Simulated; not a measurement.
Reactions of C$_{2}$H$_{9}$BN$_{2}$, SMILES `CNBCN`.

Program: an electronic-structure code. Geometries: PBE0-D4/def2-TZVP. ΔE: electronic, gas phase. CCSD(T)/CBS adds triple-zeta CCSD(T) − MP2 to the extrapolated MP2 energy (def2 sets, frozen cores). This one scheme is used for every species. Double bonds are as drawn, so ΔE can hold a change between cis and trans. def2 core potentials past Kr. For In, Se outer-core shells are correlated without core-valence functions, which leaves a few kJ/mol of doubt a bond. Scalar relativity is left out up to krypton. One conformer a species, not always the lowest. Close contacts that the SMILES don't draw, and that count in the energies: Al···F 1.96 Å in `F[CH](F)[AlH2]`.

```json
{"reaction": "`CNBCN` + `C=C(N)N` → `C=C(N)NC` + `NBCN`", "CCSD(T)/CBS(def2) (kJ/mol)": "3"}
{"reaction": "`CNBCN` + `O=C([SiH3])[SeH]` → `CNB[SiH3]` + `NCC(=O)[SeH]`", "CCSD(T)/CBS(def2) (kJ/mol)": "?"}
{"reaction": "`CNBCN` + `C[O][AlH][F]` → `COBCN` + `C[NH][AlH][F]`", "CCSD(T)/CBS(def2) (kJ/mol)": "?"}
{"reaction": "`CNBCN` + `B[SiH2]CF` → `B[SiH](C)CF` + `NBCN`", "CCSD(T)/CBS(def2) (kJ/mol)": "-75"}
{"reaction": "`CNBCN` + `[OH][InH][F]` → `NCBO` + `C[NH][InH][F]`", "CCSD(T)/CBS(def2) (kJ/mol)": "-3"}
{"reaction": "`CNBCN` + `FC(F)=N[SiH3]` → `CNBF` + `NC/C(F)=N/[SiH3]`", "CCSD(T)/CBS(def2) (kJ/mol)": "-190"}
{"reaction": "`CNBCN` + H₂S → `NCS` + `BNC`", "CCSD(T)/CBS(def2) (kJ/mol)": "38"}
{"reaction": "`CNBCN` + `N=CS` → `NC/N=C/S` + `BNC`", "CCSD(T)/CBS(def2) (kJ/mol)": "?"}
{"reaction": "`CNBCN` + `F[CH](F)[AlH2]` → `CN[BH][AlH2]` + `NCC(F)F`", "CCSD(T)/CBS(def2) (kJ/mol)": "-6"}
{"reaction": "`CNBCN` + `BF` → `NCBF` + `BNC`", "CCSD(T)/CBS(def2) (kJ/mol)": "-19"}
```

(1) Fill in the missing values. (Best estimate.)

Largest T1 diagnostic: 0.017, for `[OH][InH][F]`.

Answers

(1) The program gave: `CNBCN` + `O=C([SiH3])[SeH]` → `CNB[SiH3]` + `NCC(=O)[SeH]`: -8.1 kJ/mol; `CNBCN` + `C[O][AlH][F]` → `COBCN` + `C[NH][AlH][F]`: +40.3 kJ/mol; `CNBCN` + `N=CS` → `NC/N=C/S` + `BNC`: +25.8 kJ/mol.

Wall-clock times of runs on species here (3 to 14 atoms): PBE0-D4/def2-TZVP relaxation (28 runs), 0.6 to 65 s each on 2 to 4 threads, plus one NVIDIA H100 GPU for one of the runs; PBE0-D4/def2-TZVP vibrational analysis (18 runs), 2.1 s to 3.7 min each on 2 to 4 threads. They ran on various AMD EPYC, Arm Neoverse and Intel Xeon processors (where recorded). Some hosts and some GPUs were shared, and the program was a development build.
